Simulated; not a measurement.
Zr(C5H4Me)H3 (C6H10Zr) was relaxed with PBE-D4 (def2-SVP) in these states: charge +1 doublet, neutral singlet. The geometries follow in no particular order.

In the def2 sets Zr takes a core potential; there is no spin–orbit coupling.

A:

```xyz
17

Zr   -0.647   -0.145   -1.536
C     0.253   -0.321    0.779
C     0.270   -1.655    1.466
C     1.295    0.226   -0.035
C     0.870    1.507   -0.501
C    -0.428    1.762    0.024
C    -0.812    0.634    0.812
H    -0.752   -2.063    1.583
H     0.712   -1.559    2.481
H     0.882   -2.392    0.909
H     2.253   -0.259   -0.256
H     1.429    2.167   -1.176
H    -1.034    2.656   -0.168
H    -1.758    0.512    1.352
H    -2.161   -1.027   -0.869
H     0.685   -1.305   -2.162
H    -1.058    1.264   -2.704
```

B:

```xyz
17

Zr    0.737    0.489    1.551
C     0.100   -0.532   -0.568
C     0.856   -1.704   -1.094
C    -1.073   -0.639    0.377
C    -1.454    0.788    0.645
C    -0.666    1.629   -0.158
C     0.289    0.830   -0.880
H     1.791   -1.391   -1.595
H     0.236   -2.254   -1.836
H     1.106   -2.440   -0.300
H    -1.893   -1.330    0.072
H    -2.276    1.105    1.301
H    -0.743    2.723   -0.202
H     1.054    1.217   -1.566
H     2.325    0.562    0.651
H    -0.751   -1.192    1.360
H     0.361    2.137    2.242
```

Question: Judge from the bond lengths which geometry belongs to which state (an estimate).

Answer: A is the neutral singlet (Zr1–H16 1.874 Å, Zr1–C5 2.470 Å, C2–C4 1.431 Å); B is the charge +1 doublet (Zr1–H16 2.253 Å, Zr1–C5 2.390 Å, C2–C4 1.510 Å).

Of two timed runs behind this (PBE-D4/def2-SVP relaxation; inputs of 17 atoms), the shorter needed 13 s of wall time and the longer 2 min, on 2 threads of AMD EPYC 7R13. Launch command: `dft run in.yaml --threads 2 --pin off --events-out ev --progress --plain --max-ram 20480MiB --backend cpu`. The hosts were shared with other jobs. The program was a development build.
